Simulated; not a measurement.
The numbers below are computed, except where a source is named.
Species: Lv. Configuration: [Rn] 5f14 6d10 7s2 7p4 (a chosen configuration; the ground configuration is not known).

Level of theory: Dirac Kohn-Sham, BP86, spin-unpolarised, spherical densities, finite nucleus; open shells fill j = l - 1/2 first; Fermi nuclear charge, rms radius 6.12 fm (estimated from 0.836 A^(1/3) + 0.57 fm) (a radial shooting solver on a logarithmic mesh with Libxc functionals).

Energy parts (eV):
| part | energy |
|---|---|
| total | -1421622.74 |
| kinetic | 2120291.77 |
| electron-nucleus | -4020526.39 |
| Hartree | 499327.66 |
| exchange-correlation | -20715.78 |

Orbitals (lengths in bohr, moments of r in powers of bohr; <r^-3> diverges for s and p1/2; r(max) is where P^2 peaks):
orbital  occ.  eigenvalue (eV)       <r>  <r^-3>    r(max)   <1/r>
1s1/2       2        -210996.7  0.009154       -  0.004763   204.4
2s1/2       2        -43652.13   0.03748       -   0.03223   55.60
2p1/2       2        -42727.52   0.02864       -   0.02032   57.03
2p3/2       4        -29405.37   0.04280   85140   0.03314   30.00
3s1/2       2        -11800.50    0.1000       -   0.09350   19.23
3p1/2       2        -11308.17   0.09191       -   0.08445   19.46
3p3/2       4        -8066.844    0.1172   23570    0.1091   12.29
3d3/2       4        -7257.165   0.09963    4280   0.08220   12.19
3d5/2       6        -6730.620    0.1063    2751   0.08808   11.21
4s1/2       2        -3437.165    0.2148       -    0.2075   8.117
4p1/2       2        -3186.695    0.2096       -    0.2012   8.098
4p3/2       4        -2252.211    0.2552    7030    0.2460   5.672
4d3/2       4        -1855.029    0.2462    1258    0.2320   5.504
4d5/2       6        -1710.527    0.2579   777.1    0.2431   5.154
4f5/2       6        -1190.924    0.2368   213.9    0.1977   4.946
4f7/2       8        -1147.913    0.2423   192.1    0.2024   4.816
5s1/2       2        -928.3468    0.4225       -    0.4117   3.752
5p1/2       2        -812.8266    0.4271       -    0.4135   3.668
5p3/2       4        -538.2766    0.5146    2061    0.4962   2.730
5d3/2       4        -368.0676    0.5396   337.6    0.5097   2.532
5d5/2       6        -330.2755    0.5646   204.1    0.5321   2.387
5f5/2       6        -127.1194    0.6346   43.77    0.5619   2.045
5f7/2       8        -118.5917    0.6495   38.69    0.5736   1.991
6s1/2       2        -187.2637    0.8446       -    0.8033   1.701
6p1/2       2        -143.1074    0.8905       -    0.8356   1.598
6p3/2       4         -80.4094     1.108   442.3     1.023   1.197
6d3/2       4         -28.0656     1.364   51.40     1.182  0.9576
6d5/2       6         -22.5223     1.459   29.18     1.250  0.8889
7s1/2       2         -20.1998     1.984       -     1.753  0.6601
7p1/2       2          -9.8609     2.373       -     1.995  0.5466
7p3/2       2          -3.7444     3.438   33.65     2.758  0.3661

The highest occupied level is 7p3/2 at -3.744 eV. The electron density at the nucleus is 5.054e+07 e/bohr^3. The density falls to 0.001 e/bohr^3 at r = 4.85 bohr.

The calculation behind this took 0.22 s on one thread (processor not recorded).
